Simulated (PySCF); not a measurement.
An unknown gives this computed stick spectrum. Computed with TDDFT CAM-B3LYP/def2-SVPD, vertical, gas phase, core orbitals frozen in the response in PySCF 2.14.0, density-fitted response routines. Geometries: GFN2-xTB, one conformer each.

```tsv
state	E (eV)	f
S1	5.79	0.0032
S2	6.14	0.0027
S3	6.95	0.249
S4	7.05	0.072
S5	7.25	0.051
S6	7.32	0.048
S7	7.53	0.019
S8	7.63	0.035
```

Triplets computed (Tamm–Dancoff): 4.31, 5.62, 5.86 eV.

Orbital energies (eV): HOMO-3 -11.32, HOMO-2 -10.85, HOMO-1 -9.63, HOMO -8.62, LUMO 0.24, LUMO+1 0.86, LUMO+2 1.25.

Question: Which candidate is it?
A. `C=Cc1n[nH]nc1C#N`
B. `[SiH3]CC1=CC=C[SiH2]1`
C. `[SiH3]NC/C=C/[SiH](F)F`

Answer: C. Its S1, at 5.79 eV, is the highest among the candidates; the nearest of the others has S1 at 5.41 eV. S1 is HOMO→LUMO (94%). Löwdin shares by element: HOMO nitrogen 54%, silicon 11% or more, carbon 8% or more, hydrogen 7% or more (atoms not listed hold the other 20%); LUMO carbon 62%, silicon 15% or more (atoms not listed hold the other 23%). At the same level the other candidates give, for their lowest levels:
- `C=Cc1n[nH]nc1C#N`: 5.41 eV (f 0.119); 5.94 eV (f 0.187); 6.25 eV (f 0.001); 6.63 eV (f 0.000); 6.79 eV (f 0.453); T1 3.60 eV; HOMO -8.87, LUMO -0.58 eV
- `[SiH3]CC1=CC=C[SiH2]1`: 4.08 eV (f 0.116); 5.62 eV (f 0.000); 5.80 eV (f 0.000); 5.97 eV (f 0.003); 6.37 eV (f 0.002); T1 2.47 eV; HOMO -7.45, LUMO -0.30 eV

Shape of the structure used: `[F:1][SiH:2]([F:3])/[CH:4]=[CH:5]/[CH2:6][NH:7][SiH3:8]`: F1–Si2–C4–C5 128°, C4–C5–C6–N7 0°, C5–C6–N7–Si8 -86°.

Run times: 3 timed runs behind this (TDDFT CAM-B3LYP/def2-SVPD; inputs of 13 to 17 atoms) needed 34 s to 2.9 min of wall time each, on one thread of AMD EPYC 9R45 or Intel Xeon at 2.5 GHz (where recorded). Some hosts were shared, so the times are rough.
